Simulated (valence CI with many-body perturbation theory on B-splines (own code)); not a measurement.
**E1 line list for Rf XXIII**

Method: configuration interaction combined with many-body perturbation theory (CI+MBPT): four valence electrons over a frozen Dirac-Fock core [Xe] 4f14 5d10, a basis of 8 s, 8 p, 9 d, 9 f, 6 g, 3 h, 2 i functions for each j, with the one-electron correlation potential Σ1, the two-electron term Σ2, the three-electron term Σ3, Breit, model QED; selected CI, second order for the rest (own B-spline code, finite nucleus).

No measured spectrum was set against this ion. As an estimate, terms of the open shell hold to a few per cent of their energy, and close levels can change places; configurations with another count of f electrons can be misplaced by thousands of cm⁻¹. Core correlation moves these levels by up to 15000 cm⁻¹, and in measured spectra 5 to 20 % of such shifts remained as error; rates that hang on mixing are uncertain with them. The start configuration was taken from a lighter ion of the sequence.

Lines 101 to 150 of 206 in falling wavelength, among levels below 24.823 eV, chosen from the strongest by gf and those to the six lowest levels. Wavelengths and rates use the calculated energies, so an error of 2000 cm⁻¹ moves a line at 89.65 nm by 1.8 % and its rate by three times that or more. Electric multipoles are in the length gauge, E1 and E2 with the static RPA response of the core. Weak lines are less certain than strong ones. Lines between different terms over intervals too small for the method are left out, as are lines whose strength nearly cancels. The highest levels of a list are the least certain.

Levels are named by their leading jj configuration (3d3/2^4 stands for four electrons in 3d with j = 3/2), which in mixed levels can hold well under half, so a name can repeat and another be missing. Letters in brackets count levels of one name in rising energy.

| λ vac (nm) | Upper | Lower | A (s⁻¹) | S (a.u.) with core polarisation | S without |
| --- | --- | --- | --- | --- | --- |
| 89.65 | (5f5/2 5f7/2^2 6s) J=3 [b] | (5f7/2^2 6s^2) J=4 | 3.91e+04 | 9.72e-05 | 1.41e-04 |
| 89.46 | (5f5/2 5f7/2^2 6s) J=7 [a] | (5f5/2 5f7/2 6s^2) J=6 | 7.39e+04 | 3.92e-04 | 5.79e-04 |
| 89.15 | (5f5/2^2 5f7/2 6s) J=5 [d] | (5f5/2 5f7/2 6s^2) J=6 | 4.97e+05 | 1.91e-03 | 2.82e-03 |
| 88.92 | (5f5/2^2 5f7/2 6s) J=4 [b] | (5f5/2 5f7/2 6s^2) J=5 | 2.30e+04 | 7.18e-05 | 1.07e-04 |
| 88.42 | (5f5/2^2 5f7/2 6s) J=6 [b] | (5f5/2 5f7/2 6s^2) J=5 | 1.29e+05 | 5.70e-04 | 8.31e-04 |
| 87.50 | (5f5/2 5f7/2^2 6s) J=2 [a] | (5f5/2 5f7/2 6s^2) J=1 | 1.28e+06 | 2.11e-03 | 3.11e-03 |
| 87.43 | (5f5/2^2 5f7/2 6s) J=3 [c] | (5f5/2 5f7/2 6s^2) J=3 | 2.43e+03 | 5.62e-06 | 9.56e-06 |
| 87.30 | (5f5/2^2 5f7/2 6s) J=3 [c] | (5f5/2 5f7/2 6s^2) J=4 | 8.10e+04 | 1.86e-04 | 2.78e-04 |
| 86.92 | (5f5/2 5f7/2^2 6s) J=7 [c] | (5f7/2^2 6s^2) J=6 | 4.95e+05 | 2.41e-03 | 3.55e-03 |
| 86.47 | (5f5/2^2 5f7/2 6s) J=1 [b] | (5f5/2^2 6s^2) J=0 | 1.95e+05 | 1.86e-04 | 2.68e-04 |
| 86.15 | (5f5/2^2 5f7/2 6s) J=4 [c] | (5f5/2 5f7/2 6s^2) J=5 | 2.94e+02 | 8.34e-07 | 9.39e-07 |
| 85.44 | (5f5/2^3 6s) J=3 | (5f5/2^2 6s^2) J=2 | 2.23e+05 | 4.80e-04 | 7.06e-04 |
| 84.88 | (5f5/2^2 5f7/2 6s) J=2 [c] | (5f5/2 5f7/2 6s^2) J=3 | 5.50e+05 | 8.30e-04 | 1.22e-03 |
| 84.84 | (5f5/2^2 5f7/2 6s) J=5 [c] | (5f5/2 5f7/2 6s^2) J=4 | 1.14e+04 | 3.78e-05 | 5.46e-05 |
| 83.48 | (5f5/2 5f7/2^2 6s) J=1 [a] | (5f5/2 5f7/2 6s^2) J=1 | 4.69e+04 | 4.04e-05 | 5.51e-05 |
| 82.23 | (5f5/2 5f7/2^2 6s) J=0 | (5f5/2 5f7/2 6s^2) J=1 | 1.01e+06 | 2.78e-04 | 4.08e-04 |
| 81.43 | (5f5/2 5f7/2^2 6s) J=3 [a] | (5f5/2 5f7/2 6s^2) J=2 | 1.47e+05 | 2.74e-04 | 4.01e-04 |
| 81.29 | (5f5/2 5f7/2^2 6s) J=2 [a] | (5f5/2 5f7/2 6s^2) J=2 | 7.86e+04 | 1.04e-04 | 1.52e-04 |
| 80.56 | (5f5/2^2 5f7/2 6s) J=1 [c] | (5f5/2^2 6s^2) J=0 | 3.43e+05 | 2.65e-04 | 3.93e-04 |
| 80.49 | (5f5/2^2 5f7/2 6s) J=3 [d] | (5f5/2 5f7/2 6s^2) J=3 | 6.02e+04 | 1.08e-04 | 1.58e-04 |
| 80.38 | (5f5/2^2 5f7/2 6s) J=3 [d] | (5f5/2 5f7/2 6s^2) J=4 | 2.16e+04 | 3.87e-05 | 5.70e-05 |
| 80.02 | (5f5/2^2 5f7/2 6s) J=5 [c] | (5f5/2 5f7/2 6s^2) J=5 | 5.58e+05 | 1.55e-03 | 2.29e-03 |
| 79.64 | (5f5/2^2 5f7/2 6s) J=2 [a] | (5f5/2^2 6s^2) J=2 | 1.09e+05 | 1.36e-04 | 2.01e-04 |
| 79.55 | (5f5/2^2 5f7/2 6s) J=6 [c] | (5f5/2 5f7/2 6s^2) J=5 | 5.95e+05 | 1.92e-03 | 2.84e-03 |
| 79.03 | (5f5/2^2 5f7/2 6s) J=5 [d] | (5f5/2 5f7/2 6s^2) J=4 | 3.16e+04 | 8.46e-05 | 1.23e-04 |
| 78.93 | (5f5/2^2 5f7/2 6s) J=3 [a] | (5f5/2^2 6s^2) J=2 | 2.12e+05 | 3.60e-04 | 5.34e-04 |
| 78.49 | (5f5/2^2 5f7/2 6s) J=5 [a] | (5f5/2^2 6s^2) J=4 | 5.97e+03 | 1.57e-05 | 2.22e-05 |
| 78.29 | (5f5/2 5f7/2^2 6s) J=2 [b] | (5f5/2 5f7/2 6s^2) J=1 | 2.72e+04 | 3.22e-05 | 4.97e-05 |
| 77.94 | (5f5/2^2 5f7/2 6s) J=2 [d] | (5f5/2 5f7/2 6s^2) J=3 | 1.59e+05 | 1.86e-04 | 2.74e-04 |
| 77.82 | (5f5/2 5f7/2^2 6s) J=1 [a] | (5f5/2 5f7/2 6s^2) J=2 | 3.97e+05 | 2.77e-04 | 3.96e-04 |
| 77.49 | (5f5/2^3 6s) J=3 | (5f5/2^2 6s^2) J=4 | 2.92e+01 | 4.69e-08 | 1.39e-07 |
| 77.45 | (5f5/2 5f7/2^2 6s) J=1 [b] | (5f5/2 5f7/2 6s^2) J=1 | 1.42e+05 | 9.76e-05 | 1.39e-04 |
| 76.08 | (5f5/2 5f7/2^2 6s) J=5 [b] | (5f5/2 5f7/2 6s^2) J=6 | 9.05e+04 | 2.16e-04 | 3.20e-04 |
| 75.79 | (5f5/2 5f7/2^2 6s) J=3 [b] | (5f5/2 5f7/2 6s^2) J=2 | 1.17e+05 | 1.76e-04 | 2.58e-04 |
| 75.78 | (5f5/2^2 5f7/2 6s) J=4 [d] | (5f5/2 5f7/2 6s^2) J=3 | 7.19e+04 | 1.39e-04 | 2.03e-04 |
| 75.69 | (5f5/2^2 5f7/2 6s) J=4 [d] | (5f5/2 5f7/2 6s^2) J=4 | 3.92e+04 | 7.55e-05 | 1.16e-04 |
| 75.07 | (5f5/2 5f7/2^2 6s) J=5 [a] | (5f5/2 5f7/2 6s^2) J=4 | 1.53e+04 | 3.51e-05 | 5.36e-05 |
| 74.83 | (5f5/2^2 5f7/2 6s) J=5 [d] | (5f5/2 5f7/2 6s^2) J=5 | 7.08e+04 | 1.61e-04 | 2.38e-04 |
| 74.04 | (5f5/2 5f7/2^2 6s) J=6 [c] | (5f5/2 5f7/2 6s^2) J=6 | 1.91e+05 | 4.98e-04 | 7.38e-04 |
| 73.92 | (5f5/2 5f7/2^2 6s) J=4 [a] | (5f5/2 5f7/2 6s^2) J=3 | 4.70e+05 | 8.44e-04 | 1.25e-03 |
| 73.83 | (5f5/2 5f7/2^2 6s) J=4 [a] | (5f5/2 5f7/2 6s^2) J=4 | 8.14e+04 | 1.45e-04 | 2.21e-04 |
| 73.47 | (5f5/2^2 5f7/2 6s) J=4 [a] | (5f5/2^2 6s^2) J=4 | 1.30e+05 | 2.29e-04 | 3.39e-04 |
| 73.30 | (5f5/2^2 5f7/2 6s) J=1 [a] | (5f5/2^2 6s^2) J=2 | 7.79e+05 | 4.54e-04 | 6.67e-04 |
| 73.29 | (5f5/2 5f7/2^2 6s) J=2 [b] | (5f5/2 5f7/2 6s^2) J=2 | 1.20e+06 | 1.17e-03 | 1.70e-03 |
| 72.68 | (5f5/2 5f7/2^2 6s) J=6 [a] | (5f5/2 5f7/2 6s^2) J=5 | 6.37e+03 | 1.57e-05 | 2.46e-05 |
| 72.55 | (5f5/2 5f7/2^2 6s) J=1 [b] | (5f5/2 5f7/2 6s^2) J=2 | 5.25e+05 | 2.97e-04 | 4.37e-04 |
| 72.50 | (5f5/2^2 5f7/2 6s) J=2 [b] | (5f5/2^2 6s^2) J=2 | 9.72e+05 | 9.14e-04 | 1.34e-03 |
| 72.10 | (5f5/2^2 5f7/2 6s) J=3 [a] | (5f5/2^2 6s^2) J=4 | 2.04e+03 | 2.65e-06 | 4.01e-06 |
| 71.82 | (5f5/2^2 5f7/2 6s) J=4 [d] | (5f5/2 5f7/2 6s^2) J=5 | 4.13e+05 | 6.80e-04 | 1.01e-03 |
| 71.27 | (5f5/2^2 5f7/2 6s) J=3 [b] | (5f5/2^2 6s^2) J=2 | 9.74e+01 | 1.22e-07 | 2.25e-07 |

The run behind this took 7.4 min of wall time on one thread of Arm Neoverse V1. The host was shared, so the time is rough.
